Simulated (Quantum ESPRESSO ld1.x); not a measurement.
Po XLIX, configuration [Kr]. Method: scalar-relativistic Kohn-Sham, LDA (Slater exchange, VWN5 correlation), spin-polarised, spherical densities, point nucleus; computed with ld1.x of Quantum ESPRESSO 7.5.

Normalised radial functions P(r) = r R(r), r in bohr:

r,4s,4p
0.002219,0.4182,0.0322
0.002502,0.4460,0.0391
0.002821,0.4737,0.0474
0.00318,0.5005,0.0575
0.003586,0.5258,0.0695
0.004011,0.5472,0.0830
0.004522,0.5668,0.1001
0.005098,0.5816,0.1206
0.005749,0.5901,0.1448
0.006481,0.5906,0.1735
0.007308,0.5811,0.2070
0.008239,0.5596,0.2461
0.00929,0.5239,0.2911
0.01047,0.4720,0.3424
0.01181,0.4020,0.4001
0.01332,0.3125,0.4639
0.01489,0.2109,0.5283
0.01679,0.0831,0.6011
0.01893,-0.0624,0.6754
0.02135,-0.2213,0.7478
0.02407,-0.3873,0.8135
0.02714,-0.5510,0.8661
0.0306,-0.7001,0.8980
0.0345,-0.8196,0.9001
0.0389,-0.8929,0.8630
0.04386,-0.9028,0.7774
0.04905,-0.8414,0.6470
0.05531,-0.6902,0.4498
0.06236,-0.4488,0.1949
0.07031,-0.1273,-0.1073
0.07928,0.2489,-0.4364
0.08938,0.6385,-0.7607
0.1008,0.9862,-1.0387
0.1136,1.2289,-1.2233
0.1281,1.3066,-1.2683
0.1445,1.1756,-1.1387
0.1629,0.8234,-0.8214
0.1822,0.3198,-0.3716
0.2054,-0.3397,0.2257
0.2316,-1.0199,0.8605
0.2611,-1.6015,1.4316
0.2944,-1.9803,1.8422
0.3319,-2.0975,2.0253
0.3743,-1.9567,1.9643
0.422,-1.6224,1.6990
0.4758,-1.1960,1.3121
0.5364,-0.7801,0.9011
0.6,-0.4652,0.5667
0.6765,-0.2331,0.3025
0.7628,-0.1000,0.1392
0.86,-0.0361,0.0543
0.9697,-0.0108,0.0177
1.093,-0.0026,0.0047

4s: eigenvalue -3027.1 eV, 3 radial nodes at r = 0.0180, 0.0733, 0.193 bohr, <r> = 0.334 bohr, 90 % of the charge inside 0.473 bohr. 4p: eigenvalue -2764.2 eV, 2 radial nodes at r = 0.0675, 0.197 bohr, <r> = 0.346 bohr, 90 % of the charge inside 0.493 bohr.

The calculation behind this took 0.73 s of wall time on one thread of Intel Xeon at 2.6 GHz. The host was shared with other jobs, which can slow a run.
